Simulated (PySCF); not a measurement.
Isomers of CH6O2Si. All species are isolated molecules in the gas phase. One relaxed conformer stands for each flexible species; it need not be the lowest. Strings in code marks are SMILES.

Calculation: PySCF 2.14.0 with ωB97X-D3(BJ)/def2-TZVP // B3LYP-D3(BJ)/def2-TZVP. All candidates: neutral, multiplicity 1. Excitations are Tamm–Dancoff values on a coarser integration grid. The basis has no diffuse functions, so Rydberg states are missing or too high.

The S1 excitation (TDA) is 7.48 eV. The HOMO is -10.38 eV and the brightest of the four lowest singlets (TDA) is 8.31 eV.

Task: Name which member has these values.
(A) `OC(O)[SiH3]` (H–O–C–Si torsion 176°, Si–C–O–H torsion 58°)
(B) `C[SiH](O)O` (O–Si–O–H torsion 118°, O–Si–O–H torsion -51°)
(C) `OC[SiH2]O`

Result: A, `OC(O)[SiH3]` (H–O–C–Si torsion 176°, Si–C–O–H torsion 58°). The others give `OC[SiH2]O`: 6.73 eV, -9.99 eV, 8.16 eV; `C[SiH](O)O` (O–Si–O–H torsion 118°, O–Si–O–H torsion -51°): 8.21 eV, -10.90 eV, 9.28 eV
